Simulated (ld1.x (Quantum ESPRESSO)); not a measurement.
## PBE RRKJ dataset for Ac, scalar-relativistic all-electron reference.

```
Element                 : Ac (Z = 89)
Generator               : ld1.x (Quantum ESPRESSO) 7.5
Type                    : norm-conserving RRKJ (Kleinman–Bylander form)
Functional              : PBE
Relativity              : scalar-relativistic
Frozen core             : [Xe] 4f14 5d10
Valence charge          : 11
Reference configuration : 5f0 6s2 6p6 6d1 7s0 7p0 (charge +2)
Partial waves           : 6p (bound): rc 2.10 bohr; 6d (bound): rc 4.05 bohr; 5f (bound, empty): rc 2.00 bohr; 6s (bound): rc 2.55 bohr
Local potential         : the s channel
Core correction         : a·sin(br)/r model core inside 2.00 bohr
```

All-electron outer shells of the reference configuration (PBE, scalar-relativistic, ld1.x):

```csv
shell,level (eV),outermost node (bohr),outermost maximum (bohr)
5p,-187.74,0.43,0.75
5d,-92.71,0.45,0.86
6s,-53.08,0.83,1.45
6p,-32.49,0.95,1.75
7s,-13.92,1.88,3.44
6d,-13.36,1.17,2.49
5f,-12.13,0.47,1.25
7p,-9.64,2.32,4.37
```

Question: Does this generation succeed?

Answer: No. ld1.x (Quantum ESPRESSO) 7.5 stopped with "compute_phi: phi has nodes before r_c": the RRKJ expansion in Bessel functions gave a pseudo-wave with a node inside its radius. Before that it printed "This function has    1 nodes for 0 < r <    2.088".

Time and hardware: the calculation behind this lasted 0.17 s of wall time on one thread (processor not recorded).
